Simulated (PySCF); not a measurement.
One ligand Y is varied and pulled off as a radical: Cd(Cl)1–Y. All species are isolated molecules in the gas phase. One relaxed conformer stands for each flexible species; it need not be the lowest. Multiplicities are imposed; where one is given, others were not computed. Strings in code marks are SMILES.

The charge on the central atom (Mulliken) from two functionals at the same geometries (r2SCAN-D4/def2-SVP), both in PySCF: PBE-D3(BJ)/def2-TZVP and TPSSh-D3(BJ)/def2-TZVP. 

| species | PBE-D3(BJ)/def2-TZVP (e) |
|---|---|
| Y = Cl | 0.74 |
| Y = Br ([Cd(Cl)(Br)]) | 0.70 |
| Y = NH2 ([Cd(Cl)(NH2)]) | 0.69 |
| Y = OCH3 ([Cd(Cl)(OCH3)]) | 0.74 |

Task: What does TPSSh-D3(BJ)/def2-TZVP give for each?

Result: 
- Y = Cl: 0.81
- Y = Br ([Cd(Cl)(Br)]): 0.77
- Y = NH2 ([Cd(Cl)(NH2)]): 0.76
- Y = OCH3 ([Cd(Cl)(OCH3)]): 0.82
Over these rows, drawn at random from the members with no instability flagged (it was tested for open shells, ions and some series alone), PBE minus TPSSh-D3(BJ): mean -0.07 e, from -0.08 e to -0.07 e.
